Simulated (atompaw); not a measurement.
**Ru: PAW (atompaw) pseudisation with PBE, scalar-relativistic reference atom.**

The input file (atompaw 4.2.0.5):

```
Ru 44
GGA-PBE scalarrelativistic loggrid 1500 logderivrange -8 5 326
5 5 4 0 0 0
5 1 0
4 2 6
0 0 0
c
c
c
v
v
c
c
v
v
c
v
2
2.05 1.70 1.95 1.80
n
n
y
-0.1
n
bloechl besselshape
bessel
PWSCFOUT
UPFDX 0.0125d0 UPFXMIN -7.d0 UPFZMESH 44.d0
END
```

Command:

```bash
atompaw < Ru.input > Ru.log
```

Resulting log (summary file):

```
Completed calculations for Ru (AE)

 Exchange-correlation type: GGA, Perdew-Burke-Ernzerhof

 Radial integration grid is logarithmic
 r0 =   1.9588811E-04 h =   8.6190767E-03   n =      1500 rmax =   8.0000000E+01

 Scalar relativistic calculation

 AEatom converged in  31 iterations
   nz     =  44.00
   delta  =       4.360574161788E-17

 All Electron Orbital energies:
  n  l      occupancy      energy
  1  0      2.0000000E+00 -1.6126373E+03
  2  0      2.0000000E+00 -2.3209568E+02
  3  0      2.0000000E+00 -4.1088810E+01
  4  0      2.0000000E+00 -5.8582865E+00
  5  0      2.0000000E+00 -3.8130267E-01
  2  1      6.0000000E+00 -2.0789069E+02
  3  1      6.0000000E+00 -3.3134712E+01
  4  1      6.0000000E+00 -3.6453433E+00
  5  1      0.0000000E+00 -9.9960451E-02
  3  2      1.0000000E+01 -2.0339373E+01
  4  2      6.0000000E+00 -5.6374657E-01

 Total energy
   Total                    :    -9061.38029445581742

 ---
 Completed calculations for Ru (SC)

 Exchange-correlation type: GGA, Perdew-Burke-Ernzerhof

 Radial integration grid is logarithmic
 r0 =   1.9588811E-04 h =   8.6190767E-03   n =      1500 rmax =   8.0000000E+01

 Scalar relativistic calculation

 SCatom converged in   1 iterations
   nz     =  44.00
   delta  =       6.804941151239E-17

 Valence Electron Orbital energies:
  n  l      occupancy      energy
   4  0      2.0000000E+00 -5.8582865E+00
   5  0      2.0000000E+00 -3.8130267E-01
   4  1      6.0000000E+00 -3.6453433E+00
   5  1      0.0000000E+00 -9.9960449E-02
   4  2      6.0000000E+00 -5.6374657E-01

 Total energy
   Total                    :    -9061.38029445459870
   Valence                  :     -430.86752877475521

 PAW parameters:
       lmax =            2
         rc =    2.0520227516439946
        irc =         1075
   rc_shape =    1.7122468616551869
    rc_vloc =    1.9654602213801580
    rc_core =    1.8031347691083635
   Vloc: truncated form - Vps(r)=A.sin(qr)/r for r<rc
   Projector type: Bloechl + Gram-Schmidt ortho.
   Bessel compensation charge shape zeroed at   1.7122E+00

 Number of basis functions     6
 No.   n  nodes  l      Energy         Cp coeff         Occ
  1    4    3    0   -0.5858286E+01  0.7408078E+01  0.2000000E+01
  2    5    4    0   -0.3813027E+00  0.3098765E+01  0.2000000E+01
  3    4    2    1   -0.3645343E+01  0.1127558E+02  0.6000000E+01
  4    5    3    1   -0.9996045E-01  0.1019858E+02  0.0000000E+00
  5    4    1    2   -0.5637466E+00  0.1308337E+02  0.6000000E+01
  6  999    2    2   -0.1000000E+00  0.4441225E+02  0.0000000E+00

 Eigenvalues of overlap operator (in the basis of projectors):
    1        1.29217465E-02
    2        3.02063969E-01
    3        9.85192074E-01
    4        1.63004910E+00
    5        3.22692852E+00
    6        1.38231501E+01

 Orbital leakage outside PAW augmentation regions
   orb  is_core?  %out_of_sphere
   1 0    T           0.00
   2 0    T           0.00
   3 0    T           0.00
   4 0    F           0.92
   5 0    F          85.77
   2 1    T           0.00
   3 1    T           0.00
   4 1    F           2.73
   5 1    F          96.13
   3 2    T           0.00
   4 2    F          22.33

 Summary of PAW energies
   Total valence energy     :   -430.86753652104017
   Smooth energy            :    152.66499023149890
   One center               :   -583.53252675253907
   Smooth kinetic           :     63.45330840100050
   Vloc energy              :     70.90499893966431
   Smooth exch-corr         :    -21.79360208985896
   One-center xc            :   -244.60359278127146
```

The run took about 4.8 s on one core of a shared server CPU.
